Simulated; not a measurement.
Ionisation ladder of polonium, from Po66+ to Po83+. Each ion is in the ground configuration listed by NIST, and IE = E(next ion) - E(this ion), with E = 0 for the bare nucleus. Method: scalar-relativistic Kohn-Sham, PBE, spin-polarised, spherical densities, finite nucleus; open shells are filled with parallel spins first (spin-orbit coupling, left out, can overturn this in heavy ions); Fermi nuclear charge, rms radius 5.5628 fm; computed with a radial shooting solver on a logarithmic mesh with Libxc functionals.

[
 {"species": "Po66+", "configuration": "[Ar]", "IE, Delta-SCF (eV)": "7993.0", "<r> HOMO (bohr)": "0.158", "IE, NIST (eV)": "7810", "kind": "theory", "error (eV)": "+183.0"},
 {"species": "Po67+", "configuration": "[Ne] 3s2 3p5", "IE, Delta-SCF (eV)": "8133.9", "<r> HOMO (bohr)": "0.158", "IE, NIST (eV)": "7950", "kind": "theory", "error (eV)": "+183.9"},
 {"species": "Po68+", "configuration": "[Ne] 3s2 3p4", "IE, Delta-SCF (eV)": "8272.4", "<r> HOMO (bohr)": "0.157", "IE, NIST (eV)": "8100", "kind": "theory", "error (eV)": "+172.4"},
 {"species": "Po69+", "configuration": "[Ne] 3s2 3p3", "IE, Delta-SCF (eV)": "8455.7", "<r> HOMO (bohr)": "0.156", "IE, NIST (eV)": "8240", "kind": "theory", "error (eV)": "+215.7"},
 {"species": "Po70+", "configuration": "[Ne] 3s2 3p2", "IE, Delta-SCF (eV)": "8599.5", "<r> HOMO (bohr)": "0.156", "IE, NIST (eV)": "9050", "kind": "theory", "error (eV)": "-450.5"},
 {"species": "Po71+", "configuration": "[Ne] 3s2 3p1", "IE, Delta-SCF (eV)": "8740.8", "<r> HOMO (bohr)": "0.155", "IE, NIST (eV)": "9220", "kind": "theory", "error (eV)": "-479.2"},
 {"species": "Po72+", "configuration": "[Ne] 3s2", "IE, Delta-SCF (eV)": "9583.2", "<r> HOMO (bohr)": "0.155", "IE, NIST (eV)": "9550", "kind": "theory", "error (eV)": "+33.2"},
 {"species": "Po73+", "configuration": "[Ne] 3s1", "IE, Delta-SCF (eV)": "9740.5", "<r> HOMO (bohr)": "0.155", "IE, NIST (eV)": "9710", "kind": "theory", "error (eV)": "+30.5"},
 {"species": "Po74+", "configuration": "[Ne]", "IE, Delta-SCF (eV)": "21377", "<r> HOMO (bohr)": "0.0586", "IE, NIST (eV)": "20670", "kind": "theory", "error (eV)": "+707.3"},
 {"species": "Po75+", "configuration": "[He] 2s2 2p5", "IE, Delta-SCF (eV)": "21761", "<r> HOMO (bohr)": "0.0583", "IE, NIST (eV)": "21050", "kind": "theory", "error (eV)": "+711.4"},
 {"species": "Po76+", "configuration": "[He] 2s2 2p4", "IE, Delta-SCF (eV)": "22139", "<r> HOMO (bohr)": "0.0580", "IE, NIST (eV)": "21470", "kind": "theory", "error (eV)": "+668.7"},
 {"species": "Po77+", "configuration": "[He] 2s2 2p3", "IE, Delta-SCF (eV)": "22647", "<r> HOMO (bohr)": "0.0576", "IE, NIST (eV)": "21860", "kind": "theory", "error (eV)": "+787.3"},
 {"species": "Po78+", "configuration": "[He] 2s2 2p2", "IE, Delta-SCF (eV)": "23042", "<r> HOMO (bohr)": "0.0573", "IE, NIST (eV)": "24860", "kind": "theory", "error (eV)": "-1818.4"},
 {"species": "Po79+", "configuration": "[He] 2s2 2p1", "IE, Delta-SCF (eV)": "23429", "<r> HOMO (bohr)": "0.0570", "IE, NIST (eV)": "25360", "kind": "theory", "error (eV)": "-1931.2"},
 {"species": "Po80+", "configuration": "[He] 2s2", "IE, Delta-SCF (eV)": "26064", "<r> HOMO (bohr)": "0.0630", "IE, NIST (eV)": "25990", "kind": "theory", "error (eV)": "+73.9"},
 {"species": "Po81+", "configuration": "[He] 2s1", "IE, Delta-SCF (eV)": "26461", "<r> HOMO (bohr)": "0.0627", "IE, NIST (eV)": "26390.4", "kind": "theory", "error (eV)": "+70.2"},
 {"species": "Po82+", "configuration": "[He]", "IE, Delta-SCF (eV)": "105490", "<r> HOMO (bohr)": "0.0155", "IE, NIST (eV)": "105064.3", "kind": "theory", "error (eV)": "+425.5"},
 {"species": "Po83+", "configuration": "1s1", "IE, Delta-SCF (eV)": "107174", "<r> HOMO (bohr)": "0.0154", "IE, NIST (eV)": "106983.4", "kind": "theory", "error (eV)": "+190.8"}
]

Reference values: NIST Atomic Spectra Database (exp. = measured, semi-emp. = semi-empirical, theory = theoretical value adopted there). The ionisation energy per charge of the ion left behind rises most, in proportion, at Po82+ ([He]), from 322.69 to 1271.0 eV. Open shells are spherical and high-spin; term and fine-structure splittings are not resolved. Spin-orbit splitting is averaged out at the scalar-relativistic level.

Cost: 18 timed runs behind this needed 0.04 to 0.12 s of wall time each (median 0.08 s), on one thread (processor not recorded).
